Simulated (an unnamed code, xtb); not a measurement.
## Isomers of C6H6F2Si in order of energy

3 gas-phase structures of C6H6F2Si, from a drawn sample of its isomers (lower ones may exist). Each was relaxed with GFN2-xTB; where two conformers were screened, the lower at r2SCAN-D4/def2-SVP is listed:

A. `Fc1ccc([SiH3])cc1F`, a singlet
B. `C#C[Si@]1(F)CC=C1CF`, a singlet
C. `C#C[C@]1(F)CC=C1[SiH2]F`, a singlet

Q: Which do you expect lowest at r2SCAN-D4/def2-SVP, and how would the others follow?

A: Calculated order at r2SCAN-D4/def2-SVP: A (0.0), B (81.8), C (189.1) kJ/mol. CCSD(T)/def2-SVP + ΔMP2/def2-TZVPP after further relaxation puts B lowest instead.

Energies above the lowest of each column, in kJ/mol; the last columns are at B3LYP/def2-SVP geometries:

```json
{"structure": "A", "GFN2-xTB": "0.0", "HF/STO-3G": "0.0", "r2SCAN-D4/def2-SVP": "0.0", "B3LYP/def2-SVP": "0.0", "CCSD(T)/def2-SVP + ΔMP2/def2-TZVPP": "16.6"}
{"structure": "B", "GFN2-xTB": "180.2", "HF/STO-3G": "199.7", "r2SCAN-D4/def2-SVP": "81.8", "B3LYP/def2-SVP": "61.3", "CCSD(T)/def2-SVP + ΔMP2/def2-TZVPP": "0.0"}
{"structure": "C", "GFN2-xTB": "111.6", "HF/STO-3G": "293.5", "r2SCAN-D4/def2-SVP": "189.1", "B3LYP/def2-SVP": "169.7", "CCSD(T)/def2-SVP + ΔMP2/def2-TZVPP": "122.0"}
```

CCSD(T)/def2-SVP + ΔMP2/def2-TZVPP puts B lowest; GFN2-xTB picks A, HF/STO-3G picks A, r2SCAN-D4/def2-SVP picks A, B3LYP/def2-SVP picks A. CCSD(T)/def2-SVP + ΔMP2/def2-TZVPP orders those it was run on as B (0.0), A (16.6), C (122.0) kJ/mol. Flexible structures stand in one conformer each, not always the lowest. The ΔMP2 step shifts differences by up to 46.4 kJ/mol, which makes them less sure. ΔMP2 is the change of the MP2 energy from the smaller to the larger basis.

Programs: unnamed code, xtb 6.7.1.

Wall times with 15 atoms in the input: unnamed code (15 runs), 0.28 to 80 s each. They ran on 4 threads of Arm Neoverse V1. Each time covers all that its run computed. The hosts were shared with other jobs. The unnamed code was a development build.
